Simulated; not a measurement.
Input:

Input:
```yaml
crystal:
  periodic: [false, false, false]
  atoms:
    - {symbol: Li, position_ang: [1.40677919, 0.03016778, -0.02562090]}
    - {symbol: Cl, position_ang: [-0.03060840, 1.63725281, -0.02624516]}
    - {symbol: Li, position_ang: [-1.41098964, -0.01891983, -0.01434775]}
    - {symbol: Cl, position_ang: [0.02635373, -1.62603906, -0.01398690]}
basis:
  gaussian:
    orbitals: def2-TZVP
hamiltonian:
  xc: b3lyp
  dispersion: d3bj
relax: {f_tol: 0.002, max_steps: 150}
```

Task: Which total energy does the run end on?

Result: -935.75050 Eh (B3LYP-D3(BJ)/def2-TZVP). The basis has 102 functions.
